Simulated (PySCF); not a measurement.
Worked example: entropy of an ideal gas

Al(F)3(OH2) (AlF₃H₂O), SMILES O.[F][Al]([F])[F] (of its parts, which are bonded in the computed structure), neutral, multiplicity 1.

Geometry: PBE-D3(BJ)/def2-SVP.

PBE-D3(BJ)/def2-SVP (PySCF) gives the harmonic wavenumbers 101, 145, 217, 229, 278, 280, 463, 543, 646, 666, 908, 925, 1557, 3628, 3718 cm⁻¹ and the rotational temperatures 0.1712, 0.1614, 0.1444 K. The molar mass is 101.99 g/mol, the symmetry number 1, the spin multiplicity 1.

Problem. Work out the entropy at 298.15 K and 1 atm in the rigid-rotor, harmonic-oscillator model.

Solution. 
Translation (Sackur–Tetrode at 1 atm): S = R[1.5 ln M + 2.5 ln T − 1.16487] = 166.4 J/(mol K).
Rotation: q = (√π/σ) T^1.5/√(θA θB θC) = 144000, S = R[ln q + 3/2] = 111.3 J/(mol K).
Vibration: with u = 1.4388 ν/T, each mode gives R[u/(e^u − 1) − ln(1 − e^−u)]:
| ν (cm⁻¹) | modes | u | S (J/(mol K)) |
|---|---|---|---|
| 101 | 1 | 0.49 | 14.37 |
| 145 | 1 | 0.70 | 11.45 |
| 217 | 1 | 1.05 | 8.30 |
| 229 | 1 | 1.11 | 7.89 |
| 278 | 1 | 1.34 | 6.47 |
| 280 | 1 | 1.35 | 6.42 |
| 463 | 1 | 2.23 | 3.17 |
| 543 | 1 | 2.62 | 2.34 |
| 646 | 1 | 3.12 | 1.58 |
| 666 | 1 | 3.21 | 1.46 |
| 908 | 1 | 4.38 | 0.57 |
| 925 | 1 | 4.46 | 0.53 |
| 1557 | 1 | 7.51 | 0.04 |
The stiffer modes add less than 0.005 each. Sum 64.6 J/(mol K).
Spin: R ln 1 = 0.0 J/(mol K).
Total 342.3 J/(mol K); the program's own thermochemistry gives 342.3. Translation makes up 49 % and vibration 19 %. Anharmonicity, hindered rotation and orbital degeneracy are left out.
